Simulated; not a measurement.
Results of a calculation; reference values are marked as such.
The iodine ion I+, configuration [Kr] 4d10 5s1 5p4 4f1 (not the ground configuration).

Level of theory: scalar-relativistic Kohn-Sham, LDA (Slater exchange, Perdew-Zunger correlation), spin-polarised, spherical densities, finite nucleus; open shells are filled with parallel spins first (spin-orbit coupling, left out, can overturn this in heavy ions); Fermi nuclear charge, rms radius 4.75 fm (a radial shooting solver on a logarithmic mesh with Libxc functionals).

Energy parts (eV):
part                       energy
total                 -193445.812
kinetic                202987.097
electron-nucleus      -467383.474
Hartree                 75702.875
exchange-correlation    -4752.310

Orbitals (lengths in bohr, moments of r in powers of bohr):
[
 {"orbital": "1s up", "occ.": "1", "eigenvalue (eV)": "-32962.83", "<1/r>": "56.78"},
 {"orbital": "1s down", "occ.": "1", "eigenvalue (eV)": "-32962.68", "<1/r>": "56.78"},
 {"orbital": "2s up", "occ.": "1", "eigenvalue (eV)": "-5108.236", "<1/r>": "13.01"},
 {"orbital": "2s down", "occ.": "1", "eigenvalue (eV)": "-5108.150", "<1/r>": "13.01"},
 {"orbital": "2p up", "occ.": "3", "eigenvalue (eV)": "-4589.451", "<1/r>": "12.45"},
 {"orbital": "2p down", "occ.": "3", "eigenvalue (eV)": "-4589.341", "<1/r>": "12.45"},
 {"orbital": "3s up", "occ.": "1", "eigenvalue (eV)": "-1043.970", "<1/r>": "4.660"},
 {"orbital": "3s down", "occ.": "1", "eigenvalue (eV)": "-1043.830", "<1/r>": "4.660"},
 {"orbital": "3p up", "occ.": "3", "eigenvalue (eV)": "-875.7959", "<1/r>": "4.433"},
 {"orbital": "3p down", "occ.": "3", "eigenvalue (eV)": "-875.6485", "<1/r>": "4.434"},
 {"orbital": "3d up", "occ.": "5", "eigenvalue (eV)": "-623.0997", "<1/r>": "4.198"},
 {"orbital": "3d down", "occ.": "5", "eigenvalue (eV)": "-622.9625", "<1/r>": "4.198"},
 {"orbital": "4s up", "occ.": "1", "eigenvalue (eV)": "-196.9153", "<1/r>": "1.890"},
 {"orbital": "4s down", "occ.": "1", "eigenvalue (eV)": "-196.6065", "<1/r>": "1.891"},
 {"orbital": "4p up", "occ.": "3", "eigenvalue (eV)": "-144.0958", "<1/r>": "1.730"},
 {"orbital": "4p down", "occ.": "3", "eigenvalue (eV)": "-143.7422", "<1/r>": "1.732"},
 {"orbital": "4d up", "occ.": "5", "eigenvalue (eV)": "-67.0575", "<1/r>": "1.443"},
 {"orbital": "4d down", "occ.": "5", "eigenvalue (eV)": "-66.4968", "<1/r>": "1.451"},
 {"orbital": "5s up", "occ.": "1", "eigenvalue (eV)": "-33.0104", "<1/r>": "0.7006"},
 {"orbital": "5s down", "occ.": "0", "eigenvalue (eV)": "-30.8503", "<1/r>": "0.7020"},
 {"orbital": "5p up", "occ.": "3", "eigenvalue (eV)": "-21.3400", "<1/r>": "0.5893"},
 {"orbital": "5p down", "occ.": "1", "eigenvalue (eV)": "-19.2509", "<1/r>": "0.5816"},
 {"orbital": "4f up", "occ.": "1", "eigenvalue (eV)": "-2.5884", "<1/r>": "0.2093"},
 {"orbital": "4f down", "occ.": "0", "eigenvalue (eV)": "-2.0177", "<1/r>": "0.1533"}
]

The highest occupied level is 4f up at -2.588 eV. The configuration is held as typed, so some empty levels lie below it. The spin density at the nucleus is 83.46 e/bohr^3 (1s 0.02, 2s 0.15, 3s -0.05, 4s -0.27, 5s 83.61). Spin moment in Bohr magnetons: 4. Summed over all electrons, <r^2> = 96.15 bohr^2, which gives a Langevin (diamagnetic) susceptibility term of -76.2 x 10^-6 cm^3/mol.

The calculation behind this took 0.29 s on one thread (processor not recorded).
